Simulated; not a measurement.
Input:

```yaml
crystal:
  periodic: [false, false, false]
  atoms:
    - { symbol: B, position_ang: [0.0, 0.0, 0.0] }
    - { symbol: Cl, position_ang: [0.0, 0.0, 2.21] }
    - { symbol: F, position_ang: [1.1431, 0.0, -0.66] }
    - { symbol: F, position_ang: [-1.1431, 0.0, -0.66] }
    - { symbol: F, position_ang: [0.0677, -1.5359, 0.5108] }
    - { symbol: H, position_ang: [0.0526, -1.1933, 1.5499] }
basis:
  gaussian: { orbitals: def2-SVP }
hamiltonian:
  xc: pbe0
  dispersion: d4
relax:
  f_tol: 0.15
  max_steps: 25
  restrain:
    - { distance: [0, 4], at: 2.52, k: 30.0 }
    - { distance: [5, 1], at: 2.57, k: 30.0 }
    - { distance: [0, 1], at: 1.86, k: 30.0 }
    - { distance: [5, 4], at: 0.92, k: 30.0 }
```

Launched with:

```bash
$ dft run input.yaml --threads 1 --pin off --max-ram 2048MiB --backend cpu --events-out ev --progress --plain --runs-dir out
```

Hardware: 1 thread of Intel(R) Xeon(R) Platinum 8259CL CPU @ 2.50GHz (Skylake/Cascade Lake), on a shared host.

Task: Roughly how long does this run take, and how much memory?

Result: 23 s, with a peak of 0.17 GiB, for 7 ionic steps.
